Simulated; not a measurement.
All-electron atom: Hg I in [Hg]. All-electron calculation, Dirac Kohn-Sham, LDA (Slater exchange, Perdew-Zunger correlation), spin-unpolarised, spherical densities, finite nucleus; Fermi nuclear charge, rms radius 5.4648 fm. Program: a radial shooting solver on a logarithmic mesh with Libxc functionals.

Normalised radial functions P(r) = r R(r) (large component), r in bohr:

| r | 4f7/2 | 5p3/2 | 6s1/2 |
|---|---|---|---|
| 0.002112 | 0.0000 | 0.0061 | 0.0432 |
| 0.002862 | 0.0000 | 0.0105 | 0.0513 |
| 0.003879 | 0.0000 | 0.0181 | 0.0591 |
| 0.005257 | 0.0000 | 0.0306 | 0.0651 |
| 0.007068 | 0.0000 | 0.0500 | 0.0670 |
| 0.009579 | 0.0001 | 0.0804 | 0.0615 |
| 0.01298 | 0.0003 | 0.1246 | 0.0446 |
| 0.01759 | 0.0011 | 0.1825 | 0.0134 |
| 0.02384 | 0.0031 | 0.2466 | -0.0308 |
| 0.03232 | 0.0090 | 0.2943 | -0.0775 |
| 0.0438 | 0.0244 | 0.2839 | -0.1032 |
| 0.05936 | 0.0625 | 0.1655 | -0.0779 |
| 0.08044 | 0.1475 | -0.0738 | 0.0103 |
| 0.109 | 0.3151 | -0.3384 | 0.1170 |
| 0.1478 | 0.5952 | -0.4059 | 0.1381 |
| 0.2002 | 0.9689 | -0.0952 | 0.0041 |
| 0.2714 | 1.3221 | 0.4228 | -0.1782 |
| 0.3678 | 1.4737 | 0.6017 | -0.1696 |
| 0.4985 | 1.3199 | 0.0986 | 0.0894 |
| 0.6756 | 0.9362 | -0.7140 | 0.3162 |
| 0.9083 | 0.5214 | -1.1318 | 0.2096 |
| 1.231 | 0.2121 | -0.9445 | -0.1920 |
| 1.668 | 0.0606 | -0.4919 | -0.5690 |
| 2.261 | 0.0113 | -0.1629 | -0.6891 |
| 3.064 | 0.0012 | -0.0323 | -0.5589 |
| 4.153 | 0.0001 | -0.0034 | -0.3240 |
| 5.628 | 0.0000 | -0.0002 | -0.1297 |
| 7.628 | 0.0000 | 0.0000 | -0.0331 |

4f7/2: eigenvalue -94.208 eV, 0 radial nodes, <r> = 0.486 bohr, 90 % of the charge inside 0.778 bohr. 5p3/2: eigenvalue -61.805 eV, 3 radial nodes at r = 0.0741, 0.212, 0.518 bohr, <r> = 1.07 bohr, 90 % of the charge inside 1.55 bohr. 6s1/2: eigenvalue -7.139 eV, 5 radial nodes at r = 0.0194, 0.0782, 0.202, 0.456, 1.08 bohr, <r> = 2.68 bohr, 90 % of the charge inside 4.02 bohr.

Timing: the run behind this took 0.18 s of wall time on one thread (processor not recorded).
